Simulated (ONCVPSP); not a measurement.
**An odd input for ONCVPSP 4.0.1 (Am)**

Command:

```bash
oncvpsp.x < Am.dat > Am.out
```

Input:

```
# ATOM AND REFERENCE CONFIGURATION
# atsym  z   nc   nv     iexc    psfile
  Am 95.00   13    5  -116133      upf
#
#   n    l    f
    1    0    2.00
    2    0    2.00
    2    1    6.00
    3    0    2.00
    3    1    6.00
    3    2   10.00
    4    0    2.00
    4    1    6.00
    4    2   10.00
    4    3   14.00
    5    0    2.00
    5    1    6.00
    5    2   10.00
    5    3    7.00
    6    0    2.00
    6    1    6.00
    6    2    1.00
    7    0    1.00
#
# PSEUDOPOTENTIAL AND OPTIMIZATION
# lmax
    3
#
#   l,   rc,      ep,       ncon, nbas, qcut
    0    2.40    0.00    4    9    4.80
    1    1.60    0.00    4    8    5.20
    2    0.10    0.00    3    7    4.40
    3    1.50    0.00    5    9   12.10
#
# LOCAL POTENTIAL
# lloc, lpopt,  rc(5),   dvloc0
    3    5    1.50    0.00
#
# VANDERBILT-KLEINMAN-BYLANDER PROJECTORs
# l, nproj, debl
    0    2    1.10
    1    2    2.80
    2    1    3.30
    3    0    2.10
#
# MODEL CORE CHARGE
# icmod, fcfact, rcfact
    1    0.45    0.00
#
# LOG DERIVATIVE ANALYSIS
# epsh1, epsh2, depsh
   -3.00    5.00    0.02
#
# OUTPUT GRID
# rlmax, drl
    6.00    0.01
#
# TEST CONFIGURATIONS
# ncnf
    4
# nvcnf
#   n    l    f
    5
    5    3    7.00
    6    0    2.00
    6    1    6.00
    6    2    0.00
    7    0    2.00
#
    5
    5    3    7.00
    6    0    2.00
    6    1    6.00
    6    2    0.00
    7    0    1.00
#
    5
    5    3    7.00
    6    0    2.00
    6    1    6.00
    6    2    0.00
    7    0    0.00
#
    5
    5    3    7.00
    6    0    2.00
    6    1    6.00
    6    2    0.00
    7    0    1.50
#
```

This is an input that runs to its end, with one change: rc of l = 2 set to 0.10 bohr. The unchanged file is no sound one. Note: ghosts flagged at negative energy: s at -200.7 eV, d at -25.4 eV, p at -15.3 eV; no localised positive-energy state flagged. A true bound ghost makes a file unfit for plane-wave use.

Q: How does the run end?

A: The program refuses the input: "test_data: rc < rc(lloc) for l = 2. Not allowed.".

```
ONCVPSP  (Optimized Norm-Conservinng Vanderbilt PSeudopotential)
scalar-relativistic version 4.0.1

test_data: rc < rc(lloc) for l = 2.  Not allowed.
ERROR: test_data found   1 ERROR; stopping
```
